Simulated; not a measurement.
Reactions of C$_{2}$H$_{7}$FSSi, SMILES `C[SiH](S)CF`.

Isolated molecules relaxed with PBE0-D4/def2-TZVP; ΔE leaves out vibrations. CCSD(T)/CBS is the MP2 limit (def2-TZVPP, def2-QZVPP) plus CCSD(T) − MP2 in def2-TZVPP, frozen cores. This one scheme is used for every species. Elements past krypton have def2 core potentials. For Br, Ga, Sn outer-core shells are correlated without core-valence functions, which leaves a few kJ/mol of doubt a bond. Scalar relativity is left out up to krypton. One conformer a species, not always the lowest.

| reaction | HF/CBS(def2) (kcal/mol) |
| --- | --- |
| `C[SiH](S)CF` + CH₃NH₂ → `CN[SiH](C)S` + fluoromethane | -18.9 |
| `C[SiH](S)CF` + `[SiH3]N[SiH2]Br` → `C[SiH](S)N[SiH3]` + `FC[SiH2]Br` | 1.1 |
| `C[SiH](S)CF` + `F[Si](Cl)(Cl)Cl` → `C[SiH](F)CF` + `S[Si](Cl)(Cl)Cl` | 2.2 |
| `C[SiH](S)CF` + `[OH][Ga]([SH])[Br]` → `C[O][Ga]([SH])[Br]` + `FC[SiH2]S` | 21.1 |
| `C[SiH](S)CF` + `ClC[SiH2][SnH3]` → `C[SiH](S)CCl` + `FC[SiH2][SnH3]` | 0.2 |
| `C[SiH](S)CF` + `CB(O)O` → `FC[SiH2]S` + `COB(C)O` | 18.7 |
| `C[SiH](S)CF` + `CCCCN` → `CCCCNC` + `FC[SiH2]S` | 16.1 |
| `C[SiH](S)CF` + `OC(O)F` → `C[SiH](O)S` + `OC(F)CF` | -33.1 |
| `C[SiH](S)CF` + `[SiH3]OB(S)S` → `FC[SiH]([SiH3])S` + `COB(S)S` | 48.6 |
| `C[SiH](S)CF` + `N[BH][SnH3]` → `C[SiH](N)S` + `FC[BH][SnH3]` | 13.6 |

(1) Give the CCSD(T)/CBS values in the same order. (An estimate is asked.)

Largest T1 diagnostic: 0.014, for `N[BH][SnH3]`.

Answers

(1) The program gave: -17.4, 0.8, 1.6, 24.7, 0.1, 22.5, 18.4, -32.2, 45.0, 17.0 kcal/mol.

Wall-clock times of runs on species here (5 to 19 atoms): PBE0-D4/def2-TZVPP single point (29 runs), 0.55 to 7.5 s each on 2 to 4 threads, plus one NVIDIA H100 GPU for 2 of the runs; PBE0-D4/def2-TZVP vibrational analysis (19 runs), 7.5 s to 4.4 min each on 2 to 4 threads, plus one NVIDIA H100 GPU for one of the runs. They ran on various AMD EPYC, Arm Neoverse and Intel Xeon processors (where recorded). Some hosts and some GPUs were shared, so the times are rough. The program was a development build.
